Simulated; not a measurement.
Input file for the program: R-CCSD(T)/cc-pVDZ on FGaH4O (SMILES O.[F][GaH2]), a point of a bond scan (R = 1.557 Å). The run froze 16 orbitals, filled d shells among them.

Input:
```yaml
crystal:
  periodic: [false, false, false]
  atoms:
    - {symbol: Ga, position_ang: [0.35456496, -0.41925866, -0.04569609]}
    - {symbol: H, position_ang: [0.62777610, -1.19264869, 1.27827245]}
    - {symbol: H, position_ang: [1.26663665, -0.18702205, -1.29555498]}
    - {symbol: F, position_ang: [-1.41404782, -0.28321277, -0.43270988]}
    - {symbol: O, position_ang: [0.03842161, 1.62799176, 0.61154418]}
    - {symbol: H, position_ang: [-0.90847460, 1.59971507, 0.38587673]}
    - {symbol: H, position_ang: [0.44160570, 2.30195500, 0.05002015]}
basis:
  gaussian:
    orbitals: cc-pVDZ
    pivot_positions_ang: [[0.35456496, -0.41925866, -0.04569609], [0.62777610, -1.19264869, 1.27827245], [1.26663665, -0.18702205, -1.29555498], [-1.41404782, -0.28321277, -0.43270988], [0.03842161, 1.62799176, 0.61154418], [-0.90847460, 1.59971507, 0.38587673], [0.44160570, 2.30195500, 0.05002015]]
magnetization: {spin_polarized: false}
correlation: {method: ccsd_t, electrons: outside_noble_gas}
scf: {lower_state_search: off}
output: {orbitals: {seedname: ./end}}
```

The log:

```
WARN dft: RAYON_NUM_THREADS=1 ignored (pool sized by the plan → 1); use --threads N
Functional definition: HF
these checks for a lower state are left out or cut short: stability, starts, cluster_reference, orbital_swaps, neighbouring_geometries, increment
integrals: 0.06 GiB planned
849 factors; integrals over basis functions are off by at most 4.8e-4 eV
mean field: 0.21 GiB planned
mean field evaluation 1: about -57138.5376 eV, gradient 3.8e1 eV
mean field evaluation 2: about -57138.5709 eV, gradient 3.8e1 eV
mean field evaluation 4: about -57141.2982 eV, gradient 2.2e0 eV
mean field evaluation 8: about -57141.3239 eV, gradient 4.8e-2 eV
mean field -57141.32387526 eV, -2099.9049206354 hartree, gradient 9.1e-7 eV, S^2 0.000000; 0 other end points of the search recorded, 0 dependent functions left out
16 core orbitals not correlated, not the lowest: weight in the atoms' cores, before any rotation towards them, 0.971 or more for the frozen orbitals, at most 0.030 for the correlated occupied ones
reference -57141.32387526 eV, -2099.9049206354 hartree; 10, 10 occupied and 49, 49 virtual orbitals, 849 factors
second order -12.73847486 eV of doubles, -0.00000000 eV of singles
coupled cluster: 0.15 GiB planned
cycle   1  -12.99528820 eV  change   -2.6e-1 eV  update   8.4e-2
cycle   2  -13.30131766 eV  change   -3.1e-1 eV  update   2.5e-2
cycle   3  -13.39501439 eV  change   -9.4e-2 eV  update   1.4e-2
cycle   4  -13.39167722 eV  change    3.3e-3 eV  update   3.0e-3
cycle   5  -13.38984733 eV  change    1.8e-3 eV  update   1.4e-3
cycle   6  -13.39034411 eV  change   -5.0e-4 eV  update   3.8e-4
cycle   7  -13.39028926 eV  change    5.5e-5 eV  update   1.5e-4
cycle   8  -13.39019451 eV  change    9.5e-5 eV  update   4.3e-5
cycle   9  -13.39019123 eV  change    3.3e-6 eV  update   1.5e-5
perturbative correction -0.21656303 eV, -0.0079585444 hartree
Total energy: -57154.93062952 eV, -2100.4049596314 hartree
Checks for a lower state left out: stability, starts, cluster_reference, orbital_swaps, neighbouring_geometries, increment
```

The run converged.

Cost: about 3 core-seconds (a rough figure).
